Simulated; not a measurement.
Species: Rn2+. Configuration: [Xe] 4f14 5d8 6s2 6p6 (not the ground configuration). All-electron calculation, scalar-relativistic Kohn-Sham, PBEsol, spin-polarised, spherical densities, finite nucleus; open shells are filled with parallel spins first (spin-orbit coupling, left out, can overturn this in heavy ions); Fermi nuclear charge, rms radius 5.6915 fm. Program: a radial shooting solver on a logarithmic mesh with Libxc functionals.

X-ray form factor f0, the Fourier transform of the density (f0(0) = 84):

sin(theta)/lambda (1/angstrom),f0 (electrons)
0.05,82.932
0.1,80.037
0.15,76.050
0.2,71.737
0.25,67.603
0.3,63.847
0.4,57.376
0.5,51.788
0.6,46.798
0.8,38.555
1,32.288
1.25,26.229
1.5,21.623
2,16.067

Time and hardware: the run behind this needed 0.32 s (wall time) on one thread (processor not recorded).
